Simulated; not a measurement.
Program: an electronic-structure code. Geometries: PBE0-D4/def2-TZVP. ΔE: electronic, gas phase. CCSD(T)/CBS adds triple-zeta CCSD(T) − MP2 to the extrapolated MP2 energy (def2 sets, frozen cores). Functionals use def2-TZVPP. One conformer a species, not always the lowest.

Consider the cleavage of the Si–Si bond: `O[SiH2][SiH](Cl)Cl` + `OCF` → `O[SiH2]OCF` + `Cl[SiH2]Cl`.

Q: Is it downhill or uphill in electronic energy at CCSD(T)/CBS, and by how much? (An estimate is asked.)

A: the program gave: Downhill: ΔE = -111.3 kJ/mol.

Q: What do these levels give: PBE-D4, ωB97X-V, PBE0, HF/def2-QZVPP, MP2/def2-QZVPP, HF/CBS(def2)? (Estimate.)

A: The calculation gave: PBE-D4 -83.4, ωB97X-V -109.0, PBE0 -95.2, HF/def2-QZVPP -136.8, MP2/def2-QZVPP -118.9, HF/CBS(def2) -137.1 kJ/mol.

Largest T1 diagnostic among the species: 0.012.

The D4 term adds +5.2 kJ/mol with B3LYP and +3.1 kJ/mol with PBE0; it sums over pairs of atoms, weighted by their polarisabilities, and B3LYP, whose exchange is more repulsive, gets the larger term. In def2-TZVPP, CCSD(T) changes the Hartree–Fock value by +21.1 kJ/mol (the triples alone add +3.2 kJ/mol) and MP2 changes it by +15.2 kJ/mol.

B3LYP here is the variant with VWN-RPA as its local correlation; programs differ in this.

Wall times of runs on species here (5 to 10 atoms): PBE-D4/def2-TZVPP single point (4 runs), 0.85 to 3.4 s each; CCSD(T)/def2-TZVPP single point (4 runs), 7 s to 3.5 min each. They ran on 2 to 4 threads of Arm Neoverse N1 (where recorded). Some hosts were shared, so the times are rough. The program was a development build.
